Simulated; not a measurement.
The numbers below are computed, except where a source is named.
Problem. All-electron atom: Fm XXI in [Hg]. Code: a radial shooting solver on a logarithmic mesh with Libxc functionals. Model: scalar-relativistic Kohn-Sham, LDA (Slater exchange, Perdew-Zunger correlation), spin-polarised, spherical densities, point nucleus. Some entries of the table are withheld. Estimate them.

| orbital | occ. | eigenvalue (eV) | r(max) (bohr) | <r^2> (bohr^2) |
|---|---|---|---|---|
| 1s | 2 | -143346.4 | 0.006893 | 0.0002040 |
| 2s | 2 | -28068.34 | 0.04217 | 0.003017 |
| 2p | 6 | -22597.55 | 0.03709 | 0.002846 |
| 3s | 2 | (1) | 0.1202 | 0.01938 |
| 3p | 6 | -6122.838 | 0.1254 | (2) |
| 3d | 10 | -5007.351 | 0.1029 | (3) |
| 4s | 2 | (4) | 0.2663 | 0.08763 |
| 4p | 6 | -1873.258 | 0.2892 | 0.1050 |
| 4d | 10 | -1448.022 | 0.2914 | 0.1131 |
| 4f | 14 | -1019.379 | 0.2483 | 0.1060 |
| 5s | 2 | (5) | 0.5375 | 0.3442 |
| 5p | 6 | -711.7264 | 0.5990 | 0.4319 |
| 5d | 10 | -556.9784 | 0.6564 | 0.5351 |
| 6s | 2 | (6) | 1.012 | 1.146 |

Solution. 
(1) 3s eigenvalue (eV): -7610.730
(2) 3p <r^2> (bohr^2): 0.02162
(3) 3d <r^2> (bohr^2): 0.01814
(4) 4s eigenvalue (eV): -2358.187
(5) 5s eigenvalue (eV): -873.8151
(6) 6s eigenvalue (eV): -427.1181

The run behind this took 0.41 s on one thread of Arm Neoverse N1. The host was shared with other jobs.
